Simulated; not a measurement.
Kinetic energies: the exact non-interacting value of the Kohn-Sham orbitals and orbital-free approximations, in hartree. Species: Ti4+ [Ar]; Yb+ [Xe] 4f14 6s1; Rb4+ [Ar] 3d10 4s2 4p3; Au [Xe] 4f14 5d10 6s1. All-electron calculation, non-relativistic Kohn-Sham, LDA (Slater exchange, Perdew-Wang correlation), spin-polarised, spherical densities, point nucleus. Program: a radial shooting solver on a logarithmic mesh with Libxc functionals. Every spin shell is full or empty, so the densities are truly spherical. Functionals are evaluated on that one density, not self-consistently.

functional         Ti4+      Yb+     Rb4+       Au
exact           842.765  13382.6  2929.53  17854.7
Thomas-Fermi     784.85    12728   2758.6    17025
von Weizsacker   465.85   4959.0   1347.3   6343.9
TF + vW          1250.7    17687   4105.9    23369
TF + vW/9        836.61    13279   2908.3    17730
TF + vW/5        878.01    13720   3028.1    18294
APBEK            843.73    13379   2932.7    17860
Perdew 92        836.71    13280   2908.6    17731
Pearson          830.79    13256   2898.3    17702
PG1              1025.3    15123   3429.2    20075
DePristo-Kress   842.36    13348   2927.0    17817
Ernzerhof        840.96    13309   2918.3    17768

Cost: 4 timed runs behind this took 0.11 to 0.28 s of wall time each, on one thread (processor not recorded).
